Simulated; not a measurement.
An input meant for Zn8H22S8 (charge 0, singlet; atoms displaced at random, 0.15 Å in each coordinate).

```yaml
crystal:
  periodic: [false, false, false]
  atoms:
    - {symbol: Zn, position_ang: [2.782121, -3.854102, -1.478442]}
    - {symbol: S, position_ang: [0.274983, -4.102849, 0.863862]}
    - {symbol: S, position_ang: [-0.182397, -2.379722, -1.571558]}
    - {symbol: Zn, position_ang: [-2.146451, -1.351587, -1.058948]}
    - {symbol: Zn, position_ang: [0.424342, -1.971317, 2.309743]}
    - {symbol: S, position_ang: [-1.430630, -1.057131, 1.209698]}
    - {symbol: S, position_ang: [-2.320005, 1.096600, -1.809950]}
    - {symbol: Zn, position_ang: [-2.082299, 4.035023, -1.678336]}
    - {symbol: Zn, position_ang: [-1.549113, 1.410527, 2.381864]}
    - {symbol: S, position_ang: [-3.642509, 2.458727, 0.933001]}
    - {symbol: Zn, position_ang: [1.855078, -1.393551, -1.634840]}
    - {symbol: S, position_ang: [1.967831, -0.992214, 0.733619]}
    - {symbol: S, position_ang: [1.484882, 1.133535, -2.737662]}
    - {symbol: Zn, position_ang: [-0.054565, 2.392550, -1.550681]}
    - {symbol: Zn, position_ang: [2.329253, 1.383992, 1.728586]}
    - {symbol: S, position_ang: [0.228604, 1.691538, 1.013090]}
    - {symbol: H, position_ang: [2.357445, -4.804390, -2.887208]}
    - {symbol: H, position_ang: [2.453100, -3.725195, -0.032499]}
    - {symbol: H, position_ang: [-0.795452, -4.547215, 1.705094]}
    - {symbol: H, position_ang: [0.793391, -4.994849, 2.154216]}
    - {symbol: H, position_ang: [-0.103856, -2.525672, -3.041622]}
    - {symbol: H, position_ang: [-3.468501, -2.168058, -1.578127]}
    - {symbol: H, position_ang: [0.378487, -2.441256, 3.525153]}
    - {symbol: H, position_ang: [-2.441953, -1.460041, 1.843625]}
    - {symbol: H, position_ang: [-2.290089, 0.886377, -3.367891]}
    - {symbol: H, position_ang: [-2.994764, 4.127146, -2.707387]}
    - {symbol: H, position_ang: [-2.086736, 3.596100, -0.086509]}
    - {symbol: H, position_ang: [-1.889172, 1.665002, 3.815994]}
    - {symbol: H, position_ang: [-4.346368, 1.399876, 1.777469]}
    - {symbol: H, position_ang: [-3.515607, 3.249206, 2.249483]}
    - {symbol: H, position_ang: [3.275838, -2.134523, -1.795071]}
    - {symbol: H, position_ang: [3.346352, -1.190048, 1.467029]}
    - {symbol: H, position_ang: [2.594741, 1.788863, -2.449066]}
    - {symbol: H, position_ang: [3.412926, 1.791113, -0.513878]}
    - {symbol: H, position_ang: [-0.145672, 3.636518, -2.180316]}
    - {symbol: H, position_ang: [3.370581, 1.711178, 2.792947]}
    - {symbol: H, position_ang: [3.699658, 2.289339, -0.046007]}
    - {symbol: H, position_ang: [0.135750, 3.411540, 1.016559]}
basis:
  gaussian: {orbitals: "6-31G*", final_grid: {core_spheres: 1, valence_spheres: 1, degree: 5}}
hamiltonian: {xc: {name: wB97M-V}}
```

```sh
$ dft run in.yaml --threads 2 --pin off --events-out ev --progress --plain --max-ram 32768MiB --backend cuda --devices 0, --max-vram 18GiB
```

Shortened log:

```
Functional definition: wB97M-V
4634 factors; integrals over basis functions are off by at most 1.1e-3 eV
995 factors; integrals over basis functions are off by at most 1.7e-5 eV
mean field evaluation 1: about -474285.5731 eV, gradient 7.0e1 eV
mean field evaluation 2: about -474288.6050 eV, gradient 7.3e1 eV
mean field evaluation 4: about -474294.6082 eV, gradient 2.8e0 eV
mean field evaluation 8: about -474210.4548 eV, gradient 1.3e1 eV
mean field evaluation 16: about -474210.8214 eV, gradient 9.4e-3 eV
mean field -474210.82136047 eV, -17426.9262533577 hartree, gradient 8.9e-5 eV, S^2 0.000000; 0 other end points of the search recorded, 0 dependent functions left out
reference -474210.82161770 eV, -17426.9262628111 hartree; 195, 195 occupied and 289, 289 virtual orbitals, 4634 factors
Total energy: -474210.82161770 eV, -17426.9262628111 hartree
```

Question: Something in this input is off. What?

Answer: The integration grid is far too coarse. Self-consistency was reached. The result belongs to that input, not to the species as meant.

Timing: the run behind this (38 atoms in its input) took 14 s on one NVIDIA H100 GPU, with 2 threads of AMD EPYC 7R13. The host and GPU were shared, and the program was a development build.
